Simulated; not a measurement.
Am3+, 92 electrons, occupied as [Rn] 5f6 (the NIST ground configuration).

Calculated with a radial shooting solver on a logarithmic mesh with Libxc functionals: scalar-relativistic Kohn-Sham, PBE, spin-polarised, spherical densities, finite nucleus; open shells are filled with parallel spins first (spin-orbit coupling, left out, can overturn this in heavy ions); Fermi nuclear charge, rms radius 5.9048 fm.

Energy parts (Ry):
total: -60729.5591
kinetic: 72310.1314
electron-nucleus: -154364.5080
Hartree: 22323.8883
exchange-correlation: -999.0709

Orbitals (lengths in bohr, moments of r in powers of bohr; r(90%) holds 90 % of the orbital's charge):
orbital	occ.	eigenvalue (Ry)	<r^4>	r(90%)
1s up	1	-9218.750	1.650e-07	0.0242
1s down	1	-9218.751	1.650e-07	0.0242
2s up	1	-1746.923	0.00002223	0.0854
2s down	1	-1746.922	0.00002222	0.0854
2p up	3	-1435.971	0.00002089	0.0840
2p down	3	-1435.970	0.00002089	0.0840
3s up	1	-447.1691	0.0007821	0.207
3s down	1	-447.1195	0.0007820	0.207
3p up	3	-361.4713	0.0009551	0.218
3p down	3	-361.4193	0.0009549	0.218
3d up	5	-290.4988	0.0007406	0.206
3d down	5	-290.4582	0.0007404	0.206
4s up	1	-117.5413	0.01553	0.435
4s down	1	-117.5096	0.01553	0.435
4p up	3	-89.56417	0.02190	0.474
4p down	3	-89.53805	0.02189	0.474
4d up	5	-62.59323	0.02725	0.503
4d down	5	-62.56430	0.02721	0.503
4f up	7	-34.48095	0.02979	0.515
4f down	7	-34.43389	0.02968	0.515
5s up	1	-28.03495	0.2696	0.884
5s down	1	-27.87612	0.2668	0.881
5p up	3	-19.26377	0.4479	1.00
5p down	3	-19.05442	0.4426	1.00
5d up	5	-10.33523	0.8916	1.20
5d down	5	-10.07881	0.8843	1.19
5f up	6	-2.27244	6.586	1.95
5f down	0	-2.01316	7.920	2.04
6s up	1	-5.80001	6.141	1.93
6s down	1	-5.54955	6.423	1.96
6p up	3	-3.65424	14.24	2.39
6p down	3	-3.46668	15.38	2.44
6d up	0	-1.72514	66.41	3.54
6d down	0	-1.62988	75.40	3.66
7s up	0	-1.70627	159.4	4.37
7s down	0	-1.64731	170.5	4.44
7p up	0	-1.22696	370.1	5.39

The highest occupied level is 5f up at -30.918 eV. For comparison, the ionisation energy in NIST's Atomic Spectra Database is 36.8 eV (semi-empirical). In exact Kohn-Sham theory the highest level is minus the ionisation energy, but local and semilocal functionals leave it too shallow, through self-interaction and a potential that decays too fast; potentials with the right tail come closer.

Run time: the run behind this took 0.39 s on one thread (processor not recorded).
